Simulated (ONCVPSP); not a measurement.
**Building the ONCV potential for neodymium (Nd) (LDA (Perdew-Wang 92), scalar-relativistic).**

Input for ONCVPSP 4.0.1:

```
# ATOM AND REFERENCE CONFIGURATION
# atsym  z   nc   nv     iexc    psfile
  Nd 60.00    9    4  -001012      upf
#
#   n    l    f
    1    0    2.00
    2    0    2.00
    2    1    6.00
    3    0    2.00
    3    1    6.00
    3    2   10.00
    4    0    2.00
    4    1    6.00
    4    2   10.00
    4    3    4.00
    5    0    2.00
    5    1    6.00
    6    0    2.00
#
# PSEUDOPOTENTIAL AND OPTIMIZATION
# lmax
    3
#
#   l,   rc,      ep,       ncon, nbas, qcut
    0    2.80    0.00    3    8    4.50
    1    1.60    0.00    4    8    6.20
    2    2.55    0.15    4    6    3.50
    3    0.85    0.00    4    7   12.50
#
# LOCAL POTENTIAL
# lloc, lpopt,  rc(5),   dvloc0
    4    5    0.85    0.00
#
# VANDERBILT-KLEINMAN-BYLANDER PROJECTORs
# l, nproj, debl
    0    2    2.80
    1    2    2.70
    2    1    2.30
    3    2    3.10
#
# MODEL CORE CHARGE
# icmod, fcfact, rcfact
    2    0.70    1.05
#
# LOG DERIVATIVE ANALYSIS
# epsh1, epsh2, depsh
   -3.00    5.00    0.02
#
# OUTPUT GRID
# rlmax, drl
    6.00    0.01
#
# TEST CONFIGURATIONS
# ncnf
    4
# nvcnf
#   n    l    f
    4
    4    3    4.00
    5    0    2.00
    5    1    6.00
    6    0    1.00
#
    4
    4    3    4.00
    5    0    2.00
    5    1    6.00
    6    0    0.00
#
    4
    4    3    3.00
    5    0    2.00
    5    1    6.00
    6    0    0.00
#
    5
    4    3    4.00
    5    0    2.00
    5    1    6.00
    6    0    1.00
    5    2    1.00
#
```

Command:

```bash
oncvpsp.x < Nd.dat > Nd.out
```

Resulting log (shortened: citation, most of the input echo, consistency checks and plot data are left out):

```
[... start of the log left out ...]
    Total energies and differences
      AE_ref= -9.61709807D+03  AE_tst= -9.61687757D+03  dif=  2.20D-01
      PS_ref= -5.80232221D+01  PS_tst= -5.78029834D+01  dif=  2.20D-01
      PSP excitation error=  2.54D-04

Test configuration 2

   n   l     f        eae           eps        diff
   1   0  2.0000-1593.94549930
   2   0  2.0000 -258.24734430
   2   1  6.0000 -231.01645148
   3   0  2.0000  -56.37742342
   3   1  6.0000  -47.78919238
   3   2 10.0000  -35.84581999
   4   0  2.0000  -11.57409428
   4   1  6.0000   -8.75962593
   4   2 10.0000   -4.75862864
   4   3  4.0000   -0.54603776   -0.54793848   -1.90D-03
   5   0  2.0000   -1.97161252   -1.97097757    6.35D-04
   5   1  6.0000   -1.29185186   -1.29164292    2.09D-04

    Total energies and differences
      AE_ref= -9.61709807D+03  AE_tst= -9.61647388D+03  dif=  6.24D-01
      PS_ref= -5.80232221D+01  PS_tst= -5.73992784D+01  dif=  6.24D-01
      PSP excitation error=  2.40D-04

Test configuration 3

psatom: WARNING lschvkbb convergence error n,l,iter=   4   3   3
ea(ii),et,emin,emax -7.107304E-02 -7.818034E-02 -7.818034E-02 -7.818034E-02
run_config: WARNING for fully non-local PS atom, stg. 1
 WARNING no output for configuration 4

Test configuration 4

sratom123: lschfb convergence ERROR n,l,iter=   4   3   4
```

The run stopped because the all-electron bound-state solver failed for one shell.

The run took about 4.3 s on one core of a shared server CPU.
